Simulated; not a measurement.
Reaction (ligand exchange at a B–O bond): `CBOCO` + `CCO` → `CBOCC` + `OCO`

Calculated with an electronic-structure code (gas phase, PBE0-D4/def2-TZVP geometries, no zero-point term in ΔE). CBS: MP2 limit from def2 TZ/QZ plus the TZ coupled-cluster correction, frozen cores. This one scheme is used for every species. Functionals use def2-TZVPP. Each species was taken in one conformer, which may not be the lowest.

```tsv
level	ΔE (eV)
ωB97X-V	-0.11
SCS-MP2/def2-QZVPP	-0.12
```

What does CCSD(T)/CBS give? (Estimate.)

Computed: -0.12 eV. The listed levels differ from it by 0.01, 0.00 eV.

Largest T1 diagnostic among the species: 0.012.

CCSD(T)/CBS has its own doubt, a few kJ/mol and more with outer-core shells, so smaller differences from it don't rank the levels.

Wall-clock times of runs on species here: PBE0-D4/def2-TZVP vibrational analysis (3 runs), 63 s to 5 min each. They ran on 2 to 4 threads of Arm Neoverse V1 (where recorded). Some shared hosts; development build.
